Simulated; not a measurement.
`CCCCCO` + `C=COC` → `C=COCCCC` + ethanol  (formal exchange of groups at a C–C bond)

Computed with an electronic-structure code on PBE0-D4/def2-TZVP structures; ΔE is electronic, products minus reactants. CCSD(T)/CBS adds triple-zeta CCSD(T) − MP2 to the extrapolated MP2 energy (def2 sets, frozen cores). DFT in def2-TZVPP. B3LYP here is the variant with VWN-RPA as its local correlation; programs differ in this. One conformer a species, not always the lowest.

`CCCCCO`:

```xyz
18

C     1.572   -1.660    0.761
C     0.424   -1.604   -0.234
C     0.080   -0.199   -0.710
C    -0.430    0.724    0.385
C    -0.900    2.069   -0.136
O    -1.977    1.972   -1.047
H     1.816   -2.690    1.028
H     2.474   -1.203    0.343
H     1.334   -1.131    1.688
H     0.674   -2.220   -1.104
H    -0.469   -2.061    0.211
H    -0.678   -0.257   -1.497
H     0.966    0.253   -1.174
H    -1.258    0.238    0.921
H     0.350    0.903    1.134
H    -1.161    2.725    0.705
H    -0.093    2.558   -0.690
H    -2.725    1.583   -0.585
```

`C=COC`:

Z-matrix (Å, degrees):
```
C
O 1 1.408
H 1 1.095 2 111.0
H 1 1.089 2 106.6 3 119.3
H 1 1.095 2 111.0 3 -121.4
C 2 1.344 1 116.4 3 60.7
C 6 1.330 2 128.1 1 0.0
H 6 1.085 2 110.2 1 -180.0
H 7 1.081 6 123.6 2 -0.0
H 7 1.081 6 118.7 2 180.0
```

`C=COCCCC`:

Z-matrix (Å, degrees):
```
C
C 1 1.510
O 1 1.415 2 108.6
H 1 1.097 2 110.7 3 -120.0
H 1 1.097 2 111.5 3 120.4
C 2 1.524 1 114.5 3 -60.2
H 2 1.096 1 107.4 3 177.5
H 2 1.094 1 108.5 3 62.6
C 3 1.343 1 116.9 2 179.0
C 6 1.520 2 114.0 1 -61.7
H 6 1.095 2 108.3 1 176.3
H 6 1.094 2 109.0 1 61.2
C 9 1.330 3 128.2 1 0.3
H 9 1.085 3 110.2 1 -179.6
H 10 1.093 6 111.8 2 64.4
H 10 1.092 6 111.0 2 -175.9
H 10 1.094 6 111.3 2 -56.1
H 13 1.081 9 118.6 3 -179.9
H 13 1.081 9 123.6 3 0.2
```

`CCO`:

Z-matrix (Å, degrees):
```
C
C 1 1.513
H 1 1.092 2 110.6
H 1 1.093 2 110.8 3 120.4
H 1 1.095 2 111.1 3 -120.1
O 2 1.413 1 112.9 3 56.8
H 2 1.099 1 110.2 3 -178.8
H 2 1.093 1 110.3 3 -60.9
H 6 0.961 2 108.2 1 58.8
```

```json
{"level": "PBE-D4", "ΔE (kJ/mol)": "-13.4", "difference from CCSD(T)/CBS": "0.1"}
{"level": "r2SCAN-D4", "ΔE (kJ/mol)": "-14.5", "difference from CCSD(T)/CBS": "-1.0"}
{"level": "PBE0-D4", "ΔE (kJ/mol)": "-13.7", "difference from CCSD(T)/CBS": "-0.2"}
{"level": "B3LYP-D4", "ΔE (kJ/mol)": "-14.3", "difference from CCSD(T)/CBS": "-0.8"}
{"level": "ωB97X-V", "ΔE (kJ/mol)": "-13.6", "difference from CCSD(T)/CBS": "-0.1"}
{"level": "ωB97M-V", "ΔE (kJ/mol)": "-13.6", "difference from CCSD(T)/CBS": "-0.1"}
{"level": "B2PLYP", "ΔE (kJ/mol)": "-13.9", "difference from CCSD(T)/CBS": "-0.4"}
{"level": "PBE", "ΔE (kJ/mol)": "-13.0", "difference from CCSD(T)/CBS": "0.5"}
{"level": "r2SCAN", "ΔE (kJ/mol)": "-14.1", "difference from CCSD(T)/CBS": "-0.6"}
{"level": "PBE0", "ΔE (kJ/mol)": "-13.2", "difference from CCSD(T)/CBS": "0.3"}
{"level": "B3LYP", "ΔE (kJ/mol)": "-13.8", "difference from CCSD(T)/CBS": "-0.3"}
{"level": "HF/def2-TZVPP", "ΔE (kJ/mol)": "-14.2", "difference from CCSD(T)/CBS": "-0.7"}
{"level": "MP2/def2-TZVPP", "ΔE (kJ/mol)": "-13.5", "difference from CCSD(T)/CBS": "0.0"}
{"level": "SCS-MP2/def2-TZVPP", "ΔE (kJ/mol)": "-13.2", "difference from CCSD(T)/CBS": "0.3"}
{"level": "CCSD/def2-TZVPP", "ΔE (kJ/mol)": "-13.4", "difference from CCSD(T)/CBS": "0.1"}
{"level": "CCSD(T)/def2-TZVPP", "ΔE (kJ/mol)": "-13.4", "difference from CCSD(T)/CBS": "0.1"}
{"level": "HF/def2-QZVPP", "ΔE (kJ/mol)": "-14.3", "difference from CCSD(T)/CBS": "-0.8"}
{"level": "MP2/def2-QZVPP", "ΔE (kJ/mol)": "-13.6", "difference from CCSD(T)/CBS": "-0.1"}
{"level": "SCS-MP2/def2-QZVPP", "ΔE (kJ/mol)": "-13.3", "difference from CCSD(T)/CBS": "0.2"}
{"level": "HF/CBS(def2)", "ΔE (kJ/mol)": "-14.3", "difference from CCSD(T)/CBS": "-0.8"}
{"level": "MP2/CBS(def2)", "ΔE (kJ/mol)": "-13.6", "difference from CCSD(T)/CBS": "-0.1"}
{"level": "CCSD/CBS(def2)", "ΔE (kJ/mol)": "-13.5", "difference from CCSD(T)/CBS": "0.0"}
{"level": "CCSD(T)/CBS", "ΔE (kJ/mol)": "-13.5", "difference from CCSD(T)/CBS": "0"}
```

Largest T1 diagnostic among the species: 0.012.

CCSD(T)/CBS has its own doubt, a few kJ/mol and more with outer-core shells, so smaller differences from it don't rank the levels.

Wall-clock times of runs on species here (9 to 19 atoms): PBE-D4/def2-TZVPP single point (4 runs), 2.1 to 11 s each on 2 threads, plus one NVIDIA H100 GPU for 2 of the runs; r2SCAN-D4/def2-TZVPP single point (4 runs), 3.2 to 10 s each on 2 threads, plus one NVIDIA H100 GPU for 2 of the runs; B97M-V/def2-TZVPP single point (3 runs), 5.5 to 12 s each on 2 threads, plus one NVIDIA H100 GPU for one of the runs; wB97M-V/def2-TZVPP single point (4 runs), 7 to 14 s each on 2 threads, plus one NVIDIA H100 GPU for 2 of the runs; PBE0-D4/def2-TZVP relaxation (4 runs), 14 to 37 s each on 2 threads, plus one NVIDIA H100 GPU for 2 of the runs; PBE0-D4/def2-TZVP vibrational analysis (2 runs), 63 s to 2.3 min each on 2 threads. The processor was AMD EPYC 7R13 (where recorded). Some hosts and some GPUs were shared, so the times are rough. The program was a development build.
